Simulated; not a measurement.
Values are calculated unless marked as measured or tabulated.
All-electron atom: Cl2+ in [Ne] 3s2 3p3. Level of theory: non-relativistic Kohn-Sham, r2SCAN, spin-polarised, spherical densities, point nucleus; open shells are filled with parallel spins first; meta-GGA in the generalised Kohn-Sham scheme (a radial shooting solver on a logarithmic mesh with Libxc functionals).

Normalised radial functions P(r) = r R(r), r in bohr:

| r | 2s up | 3s down | 3p up |
|---|---|---|---|
| 0.008642 | 0.2851 | 0.0955 | 0.0035 |
| 0.01099 | 0.3478 | 0.1164 | 0.0055 |
| 0.01397 | 0.4193 | 0.1403 | 0.0087 |
| 0.01775 | 0.4978 | 0.1666 | 0.0136 |
| 0.02257 | 0.5791 | 0.1936 | 0.0211 |
| 0.02846 | 0.6535 | 0.2183 | 0.0320 |
| 0.03618 | 0.7143 | 0.2381 | 0.0485 |
| 0.046 | 0.7417 | 0.2463 | 0.0723 |
| 0.05848 | 0.7132 | 0.2350 | 0.1054 |
| 0.07434 | 0.6033 | 0.1956 | 0.1497 |
| 0.0945 | 0.3896 | 0.1204 | 0.2053 |
| 0.1201 | 0.0622 | 0.0064 | 0.2700 |
| 0.1515 | -0.3487 | -0.1343 | 0.3344 |
| 0.1926 | -0.8191 | -0.2888 | 0.3890 |
| 0.2448 | -1.2448 | -0.4123 | 0.4106 |
| 0.3113 | -1.5171 | -0.4527 | 0.3734 |
| 0.3957 | -1.5525 | -0.3630 | 0.2555 |
| 0.503 | -1.3399 | -0.1275 | 0.0507 |
| 0.6344 | -0.9749 | 0.2023 | -0.2114 |
| 0.8064 | -0.5698 | 0.5661 | -0.5054 |
| 1.025 | -0.2634 | 0.8388 | -0.7475 |
| 1.303 | -0.0933 | 0.9146 | -0.8583 |
| 1.657 | -0.0230 | 0.7853 | -0.7964 |
| 2.106 | -0.0037 | 0.5329 | -0.5969 |
| 2.656 | -0.0004 | 0.2860 | -0.3596 |
| 3.377 | 0.0000 | 0.1112 | -0.1612 |
| 4.293 | 0.0000 | 0.0299 | -0.0517 |
| 5.457 | 0.0000 | 0.0051 | -0.0111 |

2s up: eigenvalue -283.92 eV, 1 radial node at r = 0.125 bohr, <r> = 0.444 bohr, 90 % of the charge inside 0.694 bohr. 3s down: eigenvalue -42.116 eV, 2 radial nodes at r = 0.122, 0.553 bohr, <r> = 1.46 bohr, 90 % of the charge inside 2.19 bohr. 3p up: eigenvalue -33.770 eV, 1 radial node at r = 0.528 bohr, <r> = 1.59 bohr, 90 % of the charge inside 2.40 bohr.

Time and hardware: the calculation behind this took 0.19 s of wall time on one thread of Arm Neoverse N1. The host was shared with other jobs.
